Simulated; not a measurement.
`C#C[SiH](F)F`, relaxed with RKS PBE0-D4/def2-TZVP in the Gaussian-basis code of the program from a PBE-D4/def2-SVP geometry. The force threshold is 0.005 eV/Å; the program also tests the step.

The species carries charge 0 and has multiplicity 1.

Start:

```xyz
7

C    -0.856   -1.509   -0.993
C    -0.326   -0.582   -0.386
Si    0.410    0.795    0.551
F     1.839    0.318    1.161
F     0.705    2.029   -0.464
H    -1.319   -2.326   -1.531
H    -0.455    1.275    1.661
```

```tsv
step	energy (eV)	largest force (eV/Å)	largest move (Å)
1	-15412.1727	1.624	0.000
2	-15412.2529	0.792	0.034
3	-15412.2758	0.057	0.023
4	-15412.2760	0.024	0.004
5	-15412.2760	0.008	0.002
6	-15412.2760	0.002	0.004
```

End:

```xyz
7

C    -0.844   -1.488   -0.979
C    -0.316   -0.579   -0.390
Si    0.413    0.787    0.541
F     1.802    0.324    1.140
F     0.696    1.993   -0.443
H    -1.305   -2.293   -1.506
H    -0.446    1.257    1.636
```

It took 23 s on 2 threads of a server CPU on a shared host, with 0.35 GiB of host memory at the peak.
